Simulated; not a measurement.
A nudged elastic band was laid between two geometries of CH3AlF2 + H2 (9 atoms, charge 0, multiplicity 1).

Computed with RKS r2SCAN/def2-SVP.

```json
{"movable images": "5", "climbing image": "yes", "spring": "5.0 eV/Å²", "optimiser": "quadratic models (default)", "start path": "through a guess of the saddle point", "force threshold": "0.03 eV/Å", "iteration limit": "60", "end points": "relaxed"}
```

Image 0:

```xyz
9
Properties=species:S:1:pos:R:3
Al 0.017 -0.071 0.416
C 0.030 0.338 2.299
H -0.909 0.037 2.792
H 0.866 -0.159 2.819
H 0.150 1.421 2.470
F 1.432 -0.228 -0.447
F -1.384 -0.021 -0.487
H -0.660 -2.168 0.345
H 0.029 -2.292 0.648
```

Image 6:

```xyz
9
Properties=species:S:1:pos:R:3
Al -0.105 -0.601 -0.164
C -0.002 -0.172 2.380
H -0.928 0.397 2.518
H 0.538 -0.288 3.328
H 0.679 0.372 1.702
F 1.213 0.360 -0.520
F -1.593 0.144 -0.165
H 0.012 -2.160 -0.262
H -0.242 -1.195 2.038
```

Problem. What changes between the two ends?

Solution. Bonds broken: Al1–C2, H8–H9. Bonds formed: Al1–H8, C2–H9. CH3AlF2 + H2 becomes AlF2H + CH4.

Problem. What energy profile does the band end with?

Solution. It converged. The highest image is number 3 of 0 to 6, 30.1 kcal/mol above the first end and 36.4 kcal/mol above the last; the last end lies 6.3 kcal/mol below the first. A vibrational analysis at the climbing image gives one clearly imaginary mode, 1309i cm⁻¹: a first-order saddle point. The orbitals stay closed-shell, which can raise the energy where a bond breaks towards radicals; this wasn't checked here.

| image | path coordinate (Å) | energy (kcal/mol) | Al1–C2 (Å) | H8–H9 (Å) | Al1–H8 (Å) |
| --- | --- | --- | --- | --- | --- |
| 0 | 0.00 | 0.0 | 1.93 | 0.76 | 2.21 |
| 1 | 0.70 | 0.8 | 1.93 | 0.76 | 2.22 |
| 2 | 1.39 | 7.5 | 1.93 | 0.78 | 2.08 |
| 3 | 2.09 | 30.1 | 2.06 | 1.08 | 1.74 |
| 4 | 2.71 | 3.2 | 2.37 | 1.69 | 1.59 |
| 5 | 3.32 | -5.6 | 2.57 | 2.25 | 1.57 |
| 6 | 3.94 | -6.3 | 2.58 | 2.51 | 1.57 |

Problem. What is the geometry of the highest image?

Solution. 
```xyz
9
Properties=species:S:1:pos:R:3
Al -0.069 -0.344 0.152
C -0.047 -0.069 2.196
H -1.053 0.081 2.615
H 0.599 -0.545 2.949
H 0.418 0.926 2.023
F 1.368 0.074 -0.566
F -1.511 0.135 -0.514
H -0.078 -2.029 0.571
H -0.055 -1.373 1.428
```

Problem. What are the harmonic wavenumbers there?

Solution. 1309i, 53, 152, 231, 293, 427, 516, 598, 689, 787, 956, 1061, 1207, 1248, 1421, 1441, 1727, 2047, 2987, 3112, 3174 cm⁻¹.

Time of the run: 2.1 min on 2 threads of Arm Neoverse V1, on a shared host, peak memory 0.14 GiB.
